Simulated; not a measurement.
CH5GeNSSi, 10 atoms. Charge 0, multiplicity 1. Correlated methods include outer-core shells of Ge, which these sets cover unevenly. Scalar relativity is left out up to krypton. The bonds changed during the relaxation, so this is another structure than the one it started from. All runs use 4 threads of an Arm Neoverse V2 on a shared host. Correlated methods freeze the cores.

(1) Give the basis size and wall time and peak host memory of each of these runs. RHF-MP2/def2-QZVPP energy; RHF-CCSD(T)/def2-SVP energy; RKS PBE0-D4/def2-TZVP relaxation (45 steps); RKS B3LYP-D4/def2-TZVPP energy and forces; RKS ωB97M-V/def2-QZVPP energy; RKS PBE0-D4/def2-SVP energy; RKS ωB97M-V/def2-SVP energy; RHF-CCSD(T)/def2-TZVPP energy; RKS B97M-V/def2-TZVPP energy; RKS PBE0-D4/def2-QZVPP energy; RKS BLYP-D4/def2-TZVPP energy; RKS ωB97M-V/def2-TZVPP energy and forces. (An estimate is asked.)

Results:

(1) The program gave: Other jobs shared the machine, so times are rough.

```json
{"level": "RKS PBE0-D4/def2-SVP", "job": "energy", "functions": "121", "wall time": "1.3 s", "peak host memory (GiB)": "0.49"}
{"level": "RKS BLYP-D4/def2-TZVPP", "job": "energy", "functions": "264", "wall time": "2.4 s", "peak host memory (GiB)": "0.4"}
{"level": "RKS ωB97M-V/def2-SVP", "job": "energy", "functions": "121", "wall time": "5.5 s", "peak host memory (GiB)": "0.49"}
{"level": "RKS B3LYP-D4/def2-TZVPP", "job": "energy and forces", "functions": "264", "wall time": "6 s", "peak host memory (GiB)": "0.91"}
{"level": "RHF-CCSD(T)/def2-SVP", "job": "energy", "functions": "121", "wall time": "8 s", "peak host memory (GiB)": "0.61"}
{"level": "RKS B97M-V/def2-TZVPP", "job": "energy", "functions": "264", "wall time": "10 s", "peak host memory (GiB)": "0.5"}
{"level": "RKS PBE0-D4/def2-QZVPP", "job": "energy", "functions": "493", "wall time": "11 s", "peak host memory (GiB)": "2.4"}
{"level": "RKS ωB97M-V/def2-TZVPP", "job": "energy and forces", "functions": "264", "wall time": "13 s", "peak host memory (GiB)": "1.1"}
{"level": "RKS ωB97M-V/def2-QZVPP", "job": "energy", "functions": "493", "wall time": "24 s", "peak host memory (GiB)": "2.7"}
{"level": "RHF-MP2/def2-QZVPP", "job": "energy", "functions": "493", "wall time": "29 s", "peak host memory (GiB)": "3.2"}
{"level": "RKS PBE0-D4/def2-TZVP", "job": "relaxation (45 steps)", "functions": "214", "wall time": "3.2 min", "peak host memory (GiB)": "0.71"}
{"level": "RHF-CCSD(T)/def2-TZVPP", "job": "energy", "functions": "264", "wall time": "3.7 min", "peak host memory (GiB)": "6.1"}
```

B3LYP here is the variant with VWN-RPA as its local correlation; programs differ in this.
